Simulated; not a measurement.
Results of a calculation; reference values are marked as such.
All-electron atom: Nd IV in [Kr] 4d10 4f3 5s2 5p4 6p2 (not the ground configuration). Code: a radial shooting solver on a logarithmic mesh with Libxc functionals. Model: Dirac Kohn-Sham, BP86, spin-unpolarised, spherical densities, finite nucleus; open shells are shared between the two j in proportion to 2j + 1; Fermi nuclear charge, rms radius 4.9123 fm.

Spin-orbit splittings of the eigenvalues, e(l+1/2) - e(l-1/2), with zeta = 2 splitting/(2l+1) and mean radii in bohr:

| shell | occ. | splitting (eV) | zeta (eV) | <r> j=l-1/2 | <r> j=l+1/2 |
|---|---|---|---|---|---|
| 2p | 6 | 520.3 | 346.8 | 0.08421 | 0.09062 |
| 3p | 6 | 103.8 | 69.23 | 0.2556 | 0.2681 |
| 3d | 10 | 22.44 | 8.976 | 0.2394 | 0.2433 |
| 4p | 6 | 22.65 | 15.10 | 0.6222 | 0.6500 |
| 4d | 10 | 4.030 | 1.612 | 0.6966 | 0.7064 |
| 4f | 3 | 0.4871 | 0.1392 | 0.9237 | 0.9312 |
| 5p | 4 | 3.765 | 2.510 | 1.535 | 1.602 |
| 5d | 0 | 0.4693 | 0.1877 | 2.056 | 2.082 |
| 6p | 2 | 0.7930 | 0.5287 | 3.445 | 3.553 |

Timing: the run behind this needed 0.13 s on one thread (processor not recorded).
